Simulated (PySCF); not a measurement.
Substituent effects on chemical shifts

Parent skeleton `[CH2:1]=[CH:2][C:3](=[O:4])[NH:5][CH3:6]`; one hydrogen on atom 1 is replaced by X. Hydrogens on one atom are averaged.

[PySCF 2.14.0 with density-fitted response routines: GIAO PBE0/pcSseg-1 shieldings; structure optimised with GFN2-xTB; no solvent; equivalent nuclei averaged; a single conformation; non-relativistic]

Scale: 13C and 1H against TMS; 17O against H2O; 15N vs NH3 (reference shieldings calculated alike).

Parent (X = H): C1 137.1, C2 137.0, C3 165.1, O4 363.7, N5 123.7, C6 26.4, H(C1) 6.47, H(C2) 5.86, H(C6) 3.23 ppm. Effects are Δδ = δ(X) − δ(H), positive for deshielding.

Q: Order these by the shift of C1, most shielded first.
A. X = nPr
B. X = CF3
C. X = OiPr
D. X = CHO

A: B (-6.9 ppm), D (+3.6 ppm), A (+7.1 ppm), C (+19.0 ppm).

Q: Order these by the shift of N5, most shielded first.
A. X = OiPr
B. X = nPr
C. X = CHO
D. X = CF3

A: A (-3.0 ppm), B (+2.8 ppm), D (+6.0 ppm), C (+7.9 ppm).

Unscaled 17O shifts of doubly bonded oxygen tend to come out too high, by tens of ppm or more. Experimental scales use liquid or dissolved standards, which lie at an offset from isolated H2O (liquid H2O: subtract about 36 ppm) and NH3 (liquid NH3: subtract about 20 ppm).

Time and hardware: 5 timed runs behind this (PBE0/pcSseg-1 NMR shielding; inputs of 13 to 23 atoms) took 9.8 to 95 s of wall time each (median 39 s), on one thread of various AMD EPYC and Arm Neoverse processors. The hosts were shared with other jobs, which can slow a run.
